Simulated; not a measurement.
The numbers below are computed, except where a source is named.
Species: the nobelium ion No87+. Configuration: [Ne] 3s2 3p3 (the NIST ground configuration). Level of theory: Dirac Kohn-Sham, BLYP, spin-unpolarised, spherical densities, finite nucleus; open shells fill j = l - 1/2 first; Fermi nuclear charge, rms radius 5.9 fm (estimated from 0.836 A^(1/3) + 0.57 fm) (a radial shooting solver on a logarithmic mesh with Libxc functionals).

Normalised radial functions P(r) = r R(r) (large component), r in bohr:

```
   r/bohr * 1s1/2, o 2p3/2 (the largest magnitude, 7.38, reaches the edge; | marks zero, & curves that meet)
0.0006788 o                     *
0.0008425 o                        *
 0.001046 o                           *
 0.001287 o                              *
 0.001598 |o                                 *
 0.001983 |o                                     *
 0.002442 |o                                         *
  0.00303 | o                                            *
 0.003761 | o                                               *
 0.004668 |  o                                                 *
 0.005747 |    o                                                 *
 0.007132 |      o                                               *
 0.008852 |        o                                           *
  0.01099 |           o                                     *
  0.01353 |               o                           *
  0.01679 |                   o                *
  0.02083 |                       o   *
  0.02586 |                   *       o
  0.03184 |           *                  o
  0.03951 |      *                        o
  0.04904 |  *                          o
  0.06038 |*                        o
  0.07494 *                  o
    0.093 *           o
   0.1154 *     o
   0.1421 *  o
   0.1764 *o
   0.2189 &
   0.2717 &
   0.3345 &
   0.4151 &
```

1s1/2: eigenvalue -158323 eV, 0 radial nodes, <r> = 0.0116 bohr, 90 % of the charge inside 0.0218 bohr. 2p3/2: eigenvalue -30193 eV, 0 radial nodes, <r> = 0.0490 bohr, 90 % of the charge inside 0.0796 bohr.

Run time: the calculation behind this took 0.06 s of wall time on one thread (processor not recorded).
